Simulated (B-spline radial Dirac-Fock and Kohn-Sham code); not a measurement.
## Internal conversion coefficients of No at 200 keV

Z = 102 (nobelium), transition energy 200 keV. Method: a Dirac-Hartree-Slater potential of the neutral atom with a Latter tail (no hole, which puts coefficients of high multipoles low close above an edge), finite nucleus with surface currents. Computed with a radial B-spline solver. Subshells that would emit electrons below 1 keV are left out.

| subshell | electron energy (keV) | E2 | E5 | M1 | M2 | M5 |
| --- | --- | --- | --- | --- | --- | --- |
| K | 49.99 | 0.126 | 0.342 | 5.99 | 16.2 | 29.2 |
| L1 | 170.72 | 0.0929 | 41.8 | 1.17 | 6.39 | 547 |
| L2 | 171.57 | 0.695 | 516 | 0.183 | 0.999 | 160 |
| L3 | 178.12 | 0.270 | 127 | 0.00386 | 0.901 | 2060 |
| M1 | 192.35 | 0.0280 | 17.6 | 0.286 | 1.73 | 222 |
| M2 | 192.76 | 0.195 | 188 | 0.0506 | 0.299 | 62.8 |
| M3 | 194.31 | 0.0812 | 42.4 | 0.00110 | 0.278 | 829 |
| M4 | 194.96 | 0.00140 | 35.2 | 5.99e-05 | 0.00552 | 27.0 |
| M5 | 195.26 | 0.000528 | 17.9 | 3.18e-05 | 0.000240 | 78.6 |
| N1 | 197.93 | 0.00840 | 5.75 | 0.0816 | 0.504 | 71.8 |
| N2 | 198.12 | 0.0560 | 57.7 | 0.0145 | 0.0872 | 19.7 |
| N3 | 198.55 | 0.0236 | 12.7 | 0.000315 | 0.0813 | 259 |
| N4 | 198.86 | 0.000466 | 12.3 | 1.98e-05 | 0.00187 | 9.59 |
| N5 | 198.94 | 0.000171 | 6.24 | 1.04e-05 | 7.92e-05 | 27.9 |
| N6 | 199.35 | 1.46e-06 | 0.0435 | 1.01e-07 | 9.61e-07 | 0.119 |
| N7 | 199.37 | 1.52e-06 | 0.0470 | 9.72e-08 | 5.43e-07 | 0.101 |
| total |  | 1.61 | 1110 | 7.81 | 27.7 | 4520 |

Q: For a pure M5 transition, what fraction of decays emits a photon?

A: 1/(1 + α) = 0.000221 with the total α = 4520; the total includes the outer subshells that are not listed.
